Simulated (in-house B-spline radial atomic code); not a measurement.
# The nobelium ion No³⁺: [Rn] 5f13

All numbers are computed (Dirac-Kohn-Sham CAM-B3LYP, spherical fractional occupations; Fermi nucleus of rms radius 5.89892 fm) with an all-electron radial atomic-structure program (B-spline basis), not measured.

Z_r = [3n² - l(l+1)]/(2<r>); Z_e = n√(-2ε); the last column is Slater's effective charge. Values are occupation-weighted means over j. An effective charge above Z reflects the relativistic contraction of the inner shells.

```
shell  electrons   ε (eV)  <r> (bohr)     Z_r     Z_e  Slater
   1s          2  -149690     0.01162  129.07  104.89  101.70
   2s          2   -29186     0.04784  125.42   92.63   97.85
   2p          6   -23961     0.04584  109.06   83.93   97.85
   3s          2  -7640.9      0.1253  107.72   71.09   90.75
   3p          6    -6194      0.1308   95.59   64.01   90.75
   3d         10  -4846.5      0.1216   86.34   56.62   80.85
   4s          2  -2089.4        0.27   88.88   49.57   74.25
   4p          6  -1609.5      0.2927   78.57   43.51   74.25
   4d         10  -1111.8      0.3057   68.70   36.16   62.85
   4f         14   -658.4       0.295   61.03   27.83   51.45
   5s          2  -511.95      0.5468   68.58   30.67   44.35
   5p          6  -354.17      0.6164   59.22   25.51   44.35
   5d         10   -184.5      0.7173   48.10   18.41   30.85
   6s          2  -98.506       1.201   44.96   16.14   13.20
   6p          6   -60.09       1.494   35.48   12.61   13.20
   5f         13  -39.623        1.01   31.20    8.53   19.80
```

The least bound orbital is 5f7/2 at -38.55 eV, while the most diffuse is 6p3/2 (<r> = 1.58 bohr against 1.024 bohr): energy order and size order differ.

Spin-orbit splittings of the orbital energies (j = l + 1/2 above j = l - 1/2 when positive): 2p 6488 eV, 3p 1537 eV, 3d 290.3 eV, 4p 421.9 eV, 4d 74.08 eV, 4f 20.78 eV, 5p 111.1 eV, 5d 16.44 eV, 6p 18.19 eV, 5f 2.506 eV.

For the 1s electron the small component carries 16.3 % of the norm, the zero-frequency Breit interaction raises the level by 739.6 eV, self-energy by 541.7 eV, and vacuum polarisation lowers it by 159.5 eV.

The density falls to 0.001 bohr⁻³ at 3.271 bohr; Σ<r²> = 47.103 bohr² gives, by the non-relativistic formula and without the paramagnetism of open shells, a Langevin diamagnetic susceptibility of -37.3×10⁻⁶ cm³/mol.

Caution: exact exchange at fractional occupations of open shells leaves self-interaction of up to several eV.

Time and hardware: the run behind this took 28 s of wall time on one thread (processor not recorded).
